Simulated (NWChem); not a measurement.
|  | SMILES | formula | geometry optimised at |
|---|---|---|---|
| A | [F][Nb]([F])([F])([F])[F] | NbF5 | PBE0/def2-SVP |
| B | [MgH][Cl] | MgHCl | PBE0/def2-SVP |
| C | [F][V]([F])([F])([F])[F] | VF5 | PBE0/def2-SVP |
| D | [F][Sb]([F])([F])([F])[F] | SbF5 | PBE0/def2-SVP |

**Question.** Rank by lowest singlet excitation energy, lowest first, as NWChem gives it at B3LYP/def2-SVPD, TDA; def2 core potentials past Kr.

**Answer.** C (4.36 eV), D (5.68 eV), B (6.06 eV), A (6.73 eV)
